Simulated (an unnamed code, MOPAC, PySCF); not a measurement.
Dimer: HF (SMILES F) (first 2 atoms) with CHF3 (SMILES FC(F)F); geometry from B3LYP-D3(BJ)/def2-TZVP, rigid monomers moved along the line of their centres of mass till H2···F3 is 1.83 Å.
(charge 0, multiplicity 1):
```xyz
7

F      0.25024     0.23257    -0.14423
H     -0.02466     0.91422     0.42293
F     -0.16773     1.12357     2.23585
C      0.21655    -0.05161     2.80063
F     -0.82333    -0.53473     3.48393
F      1.21034     0.21112     3.65204
H      0.53471    -0.74481     2.02336
```

Monomers are frozen at their geometry in the pair; levels with a basis set take the counterpoise correction. Rows marked so take none.

Correlated levels freeze the cores. CBS: X⁻³ extrapolation of the correlation energy, Hartree–Fock from the larger set. Rows in 6-31G* carry no dispersion term and start afresh at each structure (6-31G* with six Cartesian d functions). MP2/6-31G* freezes PySCF's default core. The state that AM1, PM3, PM6, PM7 reach isn't checked; PM7 holds dispersion and hydrogen-bond terms.

Codes used: unnamed code (Gaussian orbitals); MOPAC for AM1, PM3, PM6, PM7 (differences of heats of formation); PySCF for 6-31G* rows, the dispersion terms. Values without a source in brackets are computed.

```
level                                                     interaction energy (kJ/mol)
--------------------------------------------------------  ---------------------------
AM1                                                                              -1.5
PM3                                                                             -11.9
PM6                                                                              23.1
PM7                                                                              30.3
BP86/6-31G* (no counterpoise)                                                   -22.4
r2SCAN-D4/def2-TZVPPD                                                           -12.2
wB97M-V/def2-TZVPPD                                                             -10.6
MP2/6-31G*                                                                       -4.6
MP2/CBS(aug-cc-pVDZ, aug-cc-pVTZ) + ΔCCSD(T)/aug-cc-pVDZ                   (withheld)
```

Complete the blanks.


- MP2/CBS(aug-cc-pVDZ, aug-cc-pVTZ) + ΔCCSD(T)/aug-cc-pVDZ, interaction energy (kJ/mol): -9.7

The unnamed code is a quantum-chemistry and plane-wave program.
